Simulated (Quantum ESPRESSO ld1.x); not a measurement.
All-electron atom: Pa LXIX in [Ar] 3d5 (the NIST ground configuration). All-electron calculation, scalar-relativistic Kohn-Sham, LDA (Slater exchange, VWN5 correlation), spin-polarised, spherical densities, point nucleus; open shells are filled with parallel spins first. Program: ld1.x of Quantum ESPRESSO 7.5.

Normalised radial functions P(r) = r R(r), r in bohr:

r,3p up
0.001406,0.0367
0.001585,0.0445
0.001788,0.0538
0.002016,0.0652
0.002254,0.0778
0.002542,0.0940
0.002866,0.1135
0.003206,0.1352
0.003614,0.1629
0.004075,0.1959
0.004558,0.2323
0.005139,0.2782
0.005794,0.3323
0.006481,0.3910
0.007307,0.4638
0.008239,0.5477
0.009216,0.6366
0.01039,0.7436
0.01172,0.8625
0.0131,0.9832
0.01477,1.1208
0.01666,1.2635
0.01863,1.3962
0.02101,1.5307
0.02369,1.6472
0.02671,1.7330
0.02987,1.7720
0.03368,1.7540
0.03797,1.6574
0.04247,1.4826
0.04789,1.1935
0.054,0.7949
0.06039,0.3295
0.06809,-0.2509
0.07678,-0.8818
0.08588,-1.4732
0.09682,-2.0534
0.1092,-2.5172
0.1221,-2.7964
0.1377,-2.8964
0.1552,-2.7829
0.1736,-2.5065
0.1958,-2.0797
0.2207,-1.5896
0.2469,-1.1418
0.2784,-0.7292
0.3138,-0.4183
0.3539,-0.2130
0.3958,-0.1007
0.4463,-0.0391
0.5032,-0.0129
0.5628,-0.0039
0.6345,-0.0009
0.7154,-0.0002
0.8002,0.0000
0.9023,0.0000

3p up: eigenvalue -8828.3 eV, 1 radial node at r = 0.0648 bohr, <r> = 0.147 bohr, 90 % of the charge inside 0.218 bohr.

The calculation behind this needed 0.7 s on one thread (processor not recorded).
